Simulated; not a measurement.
Reactions of `NC#C[SiH2][SiH3]`.

Gas-phase electronic energies from the program, PBE0-D4/def2-TZVP geometries. CCSD(T)/CBS adds triple-zeta CCSD(T) − MP2 to the extrapolated MP2 energy (def2 sets, frozen cores). This one scheme is used for every species. Functionals use def2-TZVPP. def2 core potentials past Kr. For Br, Ge, Se, Te outer-core shells are correlated without core-valence functions, which leaves a few kJ/mol of doubt a bond. Scalar relativity is left out up to krypton. One conformer a species, not always the lowest.

| reaction | CCSD(T)/CBS(def2) (kJ/mol) |
| --- | --- |
| `NC#C[SiH2][SiH3]` + `F[SiH](F)Cl` → `NC#C[SiH3]` + `F[Si](F)([SiH3])Cl` | 9 |
| `NC#C[SiH2][SiH3]` + HBr → `[SiH3][SiH2]Br` + `C#CN` | -48 |
| `NC#C[SiH2][SiH3]` + `CBN` → `CBN[SiH3]` + `NC#C[SiH3]` | ? |
| `NC#C[SiH2][SiH3]` + `[SiH3][SiH2][GeH2][SiH2][SiH3]` → `[SiH3][SiH2][SiH2][GeH2][SiH2][SiH3]` + `NC#C[SiH3]` | ? |
| `NC#C[SiH2][SiH3]` + `OC(F)F` → `FC(F)O[SiH3]` + `NC#C[SiH3]` | -78 |
| `NC#C[SiH2][SiH3]` + `OB(S)S` → `[SiH3]OB(S)S` + `NC#C[SiH3]` | -87 |
| `NC#C[SiH2][SiH3]` + `B[Te]C` → `C[Te][SiH2][SiH3]` + `BC#CN` | -19 |
| `NC#C[SiH2][SiH3]` + `N[SiH2]O[SiH3]` → `N[SiH2]O[SiH2][SiH3]` + `NC#C[SiH3]` | ? |
| `NC#C[SiH2][SiH3]` + `O[SiH](F)[SeH]` → `F[SiH]([SeH])O[SiH3]` + `NC#C[SiH3]` | -99 |
| `NC#C[SiH2][SiH3]` + `CBO` → `CBO[SiH2][SiH3]` + `C#CN` | -27 |

Q: Fill in the missing values. (Best estimate.)

A: The calculation gave: `NC#C[SiH2][SiH3]` + `CBN` → `CBN[SiH3]` + `NC#C[SiH3]`: -35.6 kJ/mol; `NC#C[SiH2][SiH3]` + `[SiH3][SiH2][GeH2][SiH2][SiH3]` → `[SiH3][SiH2][SiH2][GeH2][SiH2][SiH3]` + `NC#C[SiH3]`: -9.0 kJ/mol; `NC#C[SiH2][SiH3]` + `N[SiH2]O[SiH3]` → `N[SiH2]O[SiH2][SiH3]` + `NC#C[SiH3]`: +3.9 kJ/mol.

Largest T1 diagnostic: 0.015, for `BC#CN`.

Wall-clock times of runs on species here (2 to 20 atoms): PBE0-D4/def2-TZVPP single point (24 runs), 0.5 to 7.5 s each on 2 to 4 threads, plus one NVIDIA H100 GPU for 3 of the runs; PBE0-D4/def2-TZVP vibrational analysis (18 runs), 3.5 s to 4.1 min each on 2 to 4 threads. They ran on various AMD EPYC, Arm Neoverse and Intel Xeon processors (where recorded). Some hosts and some GPUs were shared with other jobs. The program was a development build.
